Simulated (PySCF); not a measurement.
Isomers of C4H9ClSSi2.

All values: PBE0/pcSseg-1 (PySCF) at GFN2-xTB geometries, gas phase, one conformer each.

(1) Rank by HOMO energy, lowest first.
A. `[CH3:1][C:2]#[C:3][Si@@H:4]([Cl:5])[S:6][SiH2:7][CH3:8]` with C3–Si4–S6–Si7 -162°, Si4–S6–Si7–C8 -172°
B. `[CH2:1]=[CH:2][C:3](=[CH2:4])[SiH2:5][S:6][SiH2:7][Cl:8]` with C1–C2–C3–C4 178°, C2–C3–Si5–S6 63°, C3–Si5–S6–Si7 40°, Si5–S6–Si7–Cl8 51°
C. `[CH:1]#[C:2][Si@H:3]([Cl:4])[S:5][SiH2:6][CH2:7][CH3:8]` with C2–Si3–S5–Si6 59°, Si3–S5–Si6–C7 -176°, S5–Si6–C7–C8 175°
D. `[CH3:1][C:2]#[C:3][SiH2:4][Si@H:5]([Cl:6])[S:7][CH3:8]` with C3–Si4–Si5–Cl6 56°, Si4–Si5–S7–C8 64°
E. `[Cl:1][Si@:2]1([CH:3]2[CH2:4][CH2:5]2)[SiH2:6][CH2:7][S:8]1` with Cl1–Si2–C3–C4 179°

(2) Rank by the highest Hirshfeld charge on any atom, highest value first.
A. `[Cl:1][Si@:2]1([CH:3]2[CH2:4][CH2:5]2)[SiH2:6][CH2:7][S:8]1` with Cl1–Si2–C3–C4 179°
B. `[CH2:1]=[CH:2][C:3](=[CH2:4])[SiH2:5][S:6][SiH2:7][Cl:8]` with C1–C2–C3–C4 178°, C2–C3–Si5–S6 63°, C3–Si5–S6–Si7 40°, Si5–S6–Si7–Cl8 51°
C. `[CH:1]#[C:2][Si@H:3]([Cl:4])[S:5][SiH2:6][CH2:7][CH3:8]` with C2–Si3–S5–Si6 59°, Si3–S5–Si6–C7 -176°, S5–Si6–C7–C8 175°
D. `[CH3:1][C:2]#[C:3][Si@H:4]([CH3:5])[S:6][SiH2:7][Cl:8]` with C3–Si4–S6–Si7 -63°, Si4–S6–Si7–Cl8 178°
E. `[CH2:1]=[CH:2][SiH2:3][S:4][Si@H:5]([Cl:6])[CH:7]=[CH2:8]` with C1–C2–Si3–S4 0°, C2–Si3–S4–Si5 -172°, Si3–S4–Si5–Cl6 -52°, S4–Si5–C7–C8 -170°
F. `[CH3:1][C:2]#[C:3][SiH2:4][Si@H:5]([Cl:6])[S:7][CH3:8]` with C3–Si4–Si5–Cl6 56°, Si4–Si5–S7–C8 64°

(3) Rank by the highest IAO charge on any atom, highest value first.
A. `[Cl:1][Si@:2]1([CH:3]2[CH2:4][CH2:5]2)[SiH2:6][CH2:7][S:8]1` with Cl1–Si2–C3–C4 179°
B. `[CH3:1][C:2]#[C:3][SiH2:4][Si@H:5]([Cl:6])[S:7][CH3:8]` with C3–Si4–Si5–Cl6 56°, Si4–Si5–S7–C8 64°
C. `[CH3:1][C:2]#[C:3][SiH2:4][CH2:5][S:6][SiH2:7][Cl:8]` with C3–Si4–C5–S6 179°, Si4–C5–S6–Si7 78°, C5–S6–Si7–Cl8 39°
D. `[CH2:1]=[CH:2][C:3](=[CH2:4])[SiH2:5][S:6][SiH2:7][Cl:8]` with C1–C2–C3–C4 178°, C2–C3–Si5–S6 63°, C3–Si5–S6–Si7 40°, Si5–S6–Si7–Cl8 51°
E. `[CH:1]#[C:2][Si@H:3]([Cl:4])[S:5][SiH2:6][CH2:7][CH3:8]` with C2–Si3–S5–Si6 59°, Si3–S5–Si6–C7 -176°, S5–Si6–C7–C8 175°
F. `[CH2:1]=[CH:2][SiH2:3][S:4][Si@H:5]([Cl:6])[CH:7]=[CH2:8]` with C1–C2–Si3–S4 0°, C2–Si3–S4–Si5 -172°, Si3–S4–Si5–Cl6 -52°, S4–Si5–C7–C8 -170°

Answers

(1) C (-7.48 eV), A (-7.32 eV), B (-7.20 eV), E (-7.05 eV), D (-6.89 eV).

(2) D (+0.365 e), C (+0.349 e), E (+0.331 e), B (+0.317 e), A (+0.272 e), F (+0.259 e).

(3) E (+0.871 e), F (+0.856 e), C (+0.787 e), D (+0.727 e), A (+0.709 e), B (+0.564 e).

All values together:

```json
{"SMILES": "CC#C[SiH2][Si@H](Cl)SC", "μ (D)": "2.93", "HOMO (eV)": "-6.89", "LUMO (eV)": "-0.64", "lowest IAO charge (e)": "-0.500 (C)", "highest IAO charge (e)": "+0.564 (Si)", "lowest Hirshfeld charge (e)": "-0.180 (C)", "highest Hirshfeld charge (e)": "+0.259 (Si)"}
{"SMILES": "CC#C[Si@H](C)S[SiH2]Cl", "μ (D)": "3.81", "HOMO (eV)": "-7.31", "LUMO (eV)": "-0.34", "lowest IAO charge (e)": "-0.711 (C)", "highest IAO charge (e)": "+0.868 (Si)", "lowest Hirshfeld charge (e)": "-0.204 (C)", "highest Hirshfeld charge (e)": "+0.365 (Si)"}
{"SMILES": "C#C[Si@H](C[SiH2]Cl)SC", "μ (D)": "2.58", "HOMO (eV)": "-6.96", "LUMO (eV)": "-0.74", "lowest IAO charge (e)": "-0.839 (C)", "highest IAO charge (e)": "+0.849 (Si)", "lowest Hirshfeld charge (e)": "-0.246 (C)", "highest Hirshfeld charge (e)": "+0.350 (Si)"}
{"SMILES": "C=C[SiH2]S[Si@H](Cl)C=C", "μ (D)": "0.93", "HOMO (eV)": "-7.46", "LUMO (eV)": "-1.00", "lowest IAO charge (e)": "-0.447 (S)", "highest IAO charge (e)": "+0.856 (Si)", "lowest Hirshfeld charge (e)": "-0.171 (S)", "highest Hirshfeld charge (e)": "+0.331 (Si)"}
{"SMILES": "C#C[Si@H](Cl)S[SiH2]CC", "μ (D)": "2.24", "HOMO (eV)": "-7.48", "LUMO (eV)": "-0.59", "lowest IAO charge (e)": "-0.530 (C)", "highest IAO charge (e)": "+0.871 (Si)", "lowest Hirshfeld charge (e)": "-0.177 (S)", "highest Hirshfeld charge (e)": "+0.349 (Si)"}
{"SMILES": "C=CC(=C)[SiH2]S[SiH2]Cl", "μ (D)": "2.00", "HOMO (eV)": "-7.20", "LUMO (eV)": "-1.32", "lowest IAO charge (e)": "-0.439 (S)", "highest IAO charge (e)": "+0.727 (Si)", "lowest Hirshfeld charge (e)": "-0.179 (S)", "highest Hirshfeld charge (e)": "+0.317 (Si)"}
{"SMILES": "CC#C[SiH2]CS[SiH2]Cl", "μ (D)": "2.12", "HOMO (eV)": "-6.92", "LUMO (eV)": "-0.42", "lowest IAO charge (e)": "-0.616 (C)", "highest IAO charge (e)": "+0.787 (Si)", "lowest Hirshfeld charge (e)": "-0.188 (C)", "highest Hirshfeld charge (e)": "+0.342 (Si)"}
{"SMILES": "CC#C[Si@@H](Cl)S[SiH2]C", "μ (D)": "1.16", "HOMO (eV)": "-7.32", "LUMO (eV)": "-0.44", "lowest IAO charge (e)": "-0.714 (C)", "highest IAO charge (e)": "+0.881 (Si)", "lowest Hirshfeld charge (e)": "-0.207 (C)", "highest Hirshfeld charge (e)": "+0.340 (Si)"}
{"SMILES": "Cl[Si@]1(C2CC2)[SiH2]CS1", "μ (D)": "2.66", "HOMO (eV)": "-7.05", "LUMO (eV)": "-0.73", "lowest IAO charge (e)": "-0.603 (C)", "highest IAO charge (e)": "+0.709 (Si)", "lowest Hirshfeld charge (e)": "-0.163 (C)", "highest Hirshfeld charge (e)": "+0.272 (Si)"}
```

Conformers: `[CH3:1][C:2]#[C:3][SiH2:4][Si@H:5]([Cl:6])[S:7][CH3:8]` with C3–Si4–Si5–Cl6 56°, Si4–Si5–S7–C8 64°; `[CH3:1][C:2]#[C:3][Si@H:4]([CH3:5])[S:6][SiH2:7][Cl:8]` with C3–Si4–S6–Si7 -63°, Si4–S6–Si7–Cl8 178°; `[CH:1]#[C:2][Si@H:3]([CH2:4][SiH2:5][Cl:6])[S:7][CH3:8]` with C2–Si3–C4–Si5 66°, Si3–C4–Si5–Cl6 -179°, C2–Si3–S7–C8 -55°; `[CH2:1]=[CH:2][SiH2:3][S:4][Si@H:5]([Cl:6])[CH:7]=[CH2:8]` with C1–C2–Si3–S4 0°, C2–Si3–S4–Si5 -172°, Si3–S4–Si5–Cl6 -52°, S4–Si5–C7–C8 -170°; `[CH:1]#[C:2][Si@H:3]([Cl:4])[S:5][SiH2:6][CH2:7][CH3:8]` with C2–Si3–S5–Si6 59°, Si3–S5–Si6–C7 -176°, S5–Si6–C7–C8 175°; `[CH2:1]=[CH:2][C:3](=[CH2:4])[SiH2:5][S:6][SiH2:7][Cl:8]` with C1–C2–C3–C4 178°, C2–C3–Si5–S6 63°, C3–Si5–S6–Si7 40°, Si5–S6–Si7–Cl8 51°; `[CH3:1][C:2]#[C:3][SiH2:4][CH2:5][S:6][SiH2:7][Cl:8]` with C3–Si4–C5–S6 179°, Si4–C5–S6–Si7 78°, C5–S6–Si7–Cl8 39°; `[CH3:1][C:2]#[C:3][Si@@H:4]([Cl:5])[S:6][SiH2:7][CH3:8]` with C3–Si4–S6–Si7 -162°, Si4–S6–Si7–C8 -172°; `[Cl:1][Si@:2]1([CH:3]2[CH2:4][CH2:5]2)[SiH2:6][CH2:7][S:8]1` with Cl1–Si2–C3–C4 179°.

Cost: 9 timed runs behind this (PBE0/pcSseg-1 NMR shielding; inputs of 17 atoms) took 71 s to 3.7 min of wall time each (median 90 s), on one thread of Arm Neoverse N1 or Intel Xeon at 2.5 GHz. The hosts were shared with other jobs, which can slow a run.
